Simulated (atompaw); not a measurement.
Pseudopotential generation for Ba: PAW (atompaw), PBE, scalar-relativistic.

- Element: Ba (Z = 56)
- Generator: atompaw 4.2.0.5
- Type: PAW
- Functional: PBE
- Relativity: scalar-relativistic
- Frozen core: [Kr] 4d10
- Valence charge: 10
- Reference configuration: 5s2 5p6 5d0 6s1 6p0 (charge +1)
- Partial waves: 5s (bound): rc 2.45 bohr; 6s (bound): rc 3.00 bohr; 5p (bound): rc 2.10 bohr; 6p (bound, empty): rc 3.00 bohr; 5d (bound, empty): rc 2.50 bohr; 5d channel at 4 Ry: rc 3.00 bohr
- Local potential: bessel scheme, radius 2.05 bohr
- Core correction: smooth core density matched at 2.30 bohr
- Augmentation charge: sinc compensation charge, radius 2.40 bohr; PAW radius 3.00 bohr; waves and projectors: custom polynom2 7 10 vanderbiltortho

All-electron outer shells of the reference configuration (PBE, scalar-relativistic, ld1.x):

| shell | level (eV) | outermost node (bohr) | outermost maximum (bohr) |
| --- | --- | --- | --- |
| 4d | -95.40 | 0.32 | 0.70 |
| 5s | -39.34 | 0.80 | 1.47 |
| 5p | -24.36 | 0.86 | 1.67 |
| 6s | -7.58 | 1.95 | 3.86 |
| 5d | -7.07 | 1.00 | 2.40 |
| 6p | -4.99 | 2.32 | 4.83 |

What the tests gave:

```json
{"Cutoffs needed": "15 Ry and 35 Ry (the cutoffs (Ry, on a coarse ladder) from which the occupation-weighted sum of valence levels, in a spherical-Bessel basis at the reference potential, stays within 10 and 1 mRy of its value at 400 Ry)", "Ghost test": "no extra level below or beside the all-electron valence levels (s, p, d, f tested) (spherical-Bessel basis up to 400 Ry, 20 bohr box)", "Lowest eigenvalue of the overlap operator": "0.38 (p channel)", "Overlap eigenvalues printed by atompaw (projector basis)": "0.398, 0.538, 0.602, 3.82e+03, 4.56e+03, 1.51e+05", "Share of each valence orbital outside the PAW sphere": "5s 2 %, 6s 85 %, 5p 6 %, 6p 94 %, 5d 46 %"}
```

Generation and tests took about 3.3 s on one core of a shared server CPU.
